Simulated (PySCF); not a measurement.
Species: C2H5FO2Si.
Atom-mapped SMILES: `[O:1]=[CH:2][O:3][SiH2:4][CH2:5][F:6]` (hydrogens: H7 on C2; H8, H9 on Si4; H10, H11 on C5)

The geometry is computed with GFN2-xTB (gas phase).

What internal coordinates does the optimisation give?

```
          bond  length (pm)   order
         O1=C2        119.2  double
         C2–O3        131.4  single
        O3–Si4        167.2  single
        Si4–C5        191.2  single
         C5–F6        138.0  single
         C2–H7        110.3  single
Si4–H8, Si4–H9        145.8  single
C5–H10, C5–H11        109.4  single
```

Bonds in one row agree within 1 pm and their mean is given. Orders are formal, as drawn. A selection of angles:
```
     angle  degrees
  O1–C2–O3    125.2
  O1–C2–H7    123.9
  O3–C2–H7    110.9
 C2–O3–Si4    122.1
 O3–Si4–C5     99.7
 O3–Si4–H8    109.5
 C5–Si4–H8    111.7
 H8–Si4–H9    113.8
 Si4–C5–F6    109.6
Si4–C5–H10    113.1
 F6–C5–H10    106.2
H10–C5–H11    108.2
```

Dihedral angles: O1–C2–O3–Si4 0° (synperiplanar); C2–O3–Si4–C5 180° (antiperiplanar); O3–Si4–C5–F6 180° (antiperiplanar).

The 6 heavy atoms lie in one plane (0.002 Å rms). Si4 (oxygen-bound silicon) is distorted tetrahedral (angles from 99.7° to 113.8°). The C–O distances run from 1.192 Å (O1=C2, drawn double) to 1.314 Å (C2–O3, drawn single), a spread of 0.122 Å.

Point group: Cs (tolerance 0.08 Å). No GFN2-xTB frequencies stand behind this structure, so it isn't proved a minimum. One conformer, not necessarily the lowest.

The PBE0/pcSseg-1 NMR shielding run behind this (11 atoms in its input) needed 20 s of wall time on one thread (processor not recorded).
